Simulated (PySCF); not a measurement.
C₉H₈SSe, SMILES Cc1ccsc1-c1ccc[se]1.

Coordinates come from a PBE-D3(BJ)/def2-SVP optimisation. The structure was generated by enumeration, and PubChem lists no compound with its InChIKey, so it may never have been made. One conformer was computed; it need not be the lowest.

Vertical ionisation energy (IE) and electron affinity (EA) in eV. Rows of orbital energies are one-electron estimates. Where ΔSCF, EOM or ADC give a negative EA the extra electron is unbound and the value depends on the basis.

| level | IE | EA |
|---|---|---|
| −ε(HOMO), −ε(LUMO), M06-2X/def2-SVP (PySCF) | 6.74 | 0.67 |
| −ε(HOMO), −ε(LUMO), PBE/def2-SVP (PySCF) | 4.84 | 2.05 |
